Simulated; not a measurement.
Reaction (formal exchange of groups at the Sb–N bond): `[CH3][Sb]([NH2])[SH]` + SiH₄ → `[CH3][Sb]([SiH3])[SH]` + NH₃

Isolated molecules relaxed with PBE0-D4/def2-TZVP; ΔE leaves out vibrations. CCSD(T)/CBS adds triple-zeta CCSD(T) − MP2 to the extrapolated MP2 energy (def2 sets, frozen cores). This one scheme is used for every species. Functionals use def2-TZVPP. def2 core potentials past Kr. For Sb outer-core shells are correlated without core-valence functions, which leaves a few kJ/mol of doubt a bond. Each species was taken in one conformer, which may not be the lowest.

`[CH3][Sb]([NH2])[SH]`:

Cartesian coordinates in Å:
```
C 1.010 -1.157 0.163
Sb -0.944 -0.303 0.435
N -1.024 0.730 -1.299
S 0.016 1.430 1.842
H 1.352 -1.601 1.098
H 1.710 -0.379 -0.144
H 0.957 -1.926 -0.609
H -0.156 0.865 -1.798
H -1.750 0.432 -1.935
H -1.171 1.909 2.248
```

SiH₄:

Z-matrix (Å, degrees):
```
Si
H 1 1.485
H 1 1.485 2 109.5
H 1 1.485 2 109.5 3 -120.0
H 1 1.485 2 109.5 3 120.0
```

`[CH3][Sb]([SiH3])[SH]`:

Z-matrix (Å, degrees):
```
C
Sb 1 2.162
H 1 1.089 2 110.8
H 1 1.091 2 109.0 3 -120.8
H 1 1.090 2 108.2 3 120.3
Si 2 2.573 1 93.7 3 43.7
S 2 2.435 1 97.3 3 -49.7
H 6 1.490 2 108.9 1 -49.3
H 6 1.486 2 110.0 1 -169.2
H 6 1.490 2 110.8 1 70.2
H 7 1.344 2 96.5 1 53.4
```

NH₃:

Cartesian coordinates in Å:
```
N 0.193 -0.159 0.131
H -0.707 -0.203 0.593
H 0.465 0.816 0.104
H 0.049 -0.454 -0.827
```

```tsv
level	ΔE (eV)
PBE0	-0.44
HF/def2-TZVPP	-0.26
```

Task: What does CCSD(T)/CBS give? (Estimate.)

Result: the program gave: -0.37 eV. The listed levels differ from it by -0.07, 0.11 eV.

Largest T1 diagnostic among the species: 0.013.

The D4 term adds −0.06 eV with B3LYP and −0.03 eV with PBE0; it sums over pairs of atoms, weighted by their polarisabilities, and B3LYP, whose exchange is more repulsive, gets the larger term. In def2-TZVPP, CCSD(T) changes the Hartree–Fock value by −0.09 eV (the triples alone add −0.01 eV) and MP2 changes it by −0.10 eV.

B3LYP here is the variant with VWN-RPA as its local correlation; programs differ in this.

CCSD(T)/CBS has its own doubt, a few kJ/mol and more with outer-core shells, so smaller differences from it don't rank the levels.

Wall-clock times of runs on species here (4 to 11 atoms): PBE0-D4/def2-TZVPP single point (4 runs), 0.45 to 3.8 s each on 2 to 4 threads; PBE0-D4/def2-TZVP vibrational analysis (2 runs), 7.5 to 9 s each on 2 threads; PBE0-D4/def2-TZVP relaxation (4 runs), 2 to 39 s each on 2 to 4 threads; CCSD(T)/def2-TZVPP single point (4 runs), 1 s to 3.8 min each on 2 to 4 threads. They ran on AMD EPYC 7R13 or Arm Neoverse V2 (where recorded). Some hosts were shared with other jobs. The program was a development build.
